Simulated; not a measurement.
Reactions of C$_{2}$H$_{8}$O$_{2}$Sn (`C[O][SnH]([CH3])[OH]`).

Computed with an electronic-structure code on PBE0-D4/def2-TZVP structures; ΔE is electronic, products minus reactants. CCSD(T)/CBS adds triple-zeta CCSD(T) − MP2 to the extrapolated MP2 energy (def2 sets, frozen cores). This one scheme is used for every species, atoms too. Functionals use def2-TZVPP. No spin–orbit coupling; open shells (•) take unrestricted orbitals. Spin–orbit coupling would lower the free atoms: a little for C, O; strongly for Sn. def2 core potentials past Kr. For Br, Sn outer-core shells are correlated without core-valence functions, so the limit isn't a true one: a few kJ/mol of doubt a bond, and 10 to 20 or more in all where bonds break to atoms. Scalar relativity is left out up to krypton. Each species was taken in one conformer, which may not be the lowest.

| reaction | r2SCAN-D4 (eV) | CCSD(T)/CBS(def2) (eV) |
| --- | --- | --- |
| `C[O][SnH]([CH3])[OH]` + `C=C=N` → `C=C=NC` + `C[O][SnH2][OH]` | 0.62 | 0.68 |
| `C[O][SnH]([CH3])[OH]` + HCl → `C[O][SnH]([OH])[Cl]` + CH₄ | -1.25 | -1.16 |
| `C[O][SnH]([CH3])[OH]` + HBr → `[CH3][SnH]([OH])[Br]` + CH₃OH | -0.97 | -0.95 |
| `C[O][SnH]([CH3])[OH]` + H₂S → `C[O][SnH]([CH3])[SH]` + H₂O | -0.45 | -0.48 |
| `C[O][SnH]([CH3])[OH]` + H₂O → `C[O][SnH]([OH])[OH]` + CH₄ | -0.55 | -0.46 |
| `C[O][SnH]([CH3])[OH]` → 2 C• + 8 H• + 2 O• + Sn• | 47.24 | 47.61 |
| `C[O][SnH]([CH3])[OH]` + NH₃ → `[CH3][SnH]([NH2])[OH]` + CH₃OH | 0.29 | 0.26 |
| `C[O][SnH]([CH3])[OH]` → `C[O][Sn][CH3]` + H₂O | 0.47 | 0.48 |
| `C[O][SnH]([CH3])[OH]` + H₂O → `[CH3][SnH]([OH])[OH]` + CH₃OH | -0.07 | -0.03 |
| `C[O][SnH]([CH3])[OH]` → CH₄ + `C[O][Sn][OH]` | -0.73 | -0.63 |

Largest T1 diagnostic: 0.017, for `C[O][Sn][OH]`.

Wall times of runs on species here (2 to 13 atoms): PBE0-D4/def2-TZVPP single point (19 runs), 0.2 to 47 s each on 2 to 4 threads, plus one NVIDIA H100 GPU for 2 of the runs; PBE0-D4/def2-TZVP relaxation (19 runs), 0.6 s to 2.2 min each on 2 to 4 threads, plus one NVIDIA H100 GPU for 5 of the runs. They ran on various AMD EPYC, Arm Neoverse and Intel Xeon processors (where recorded). Some hosts and some GPUs were shared with other jobs. The program was a development build.
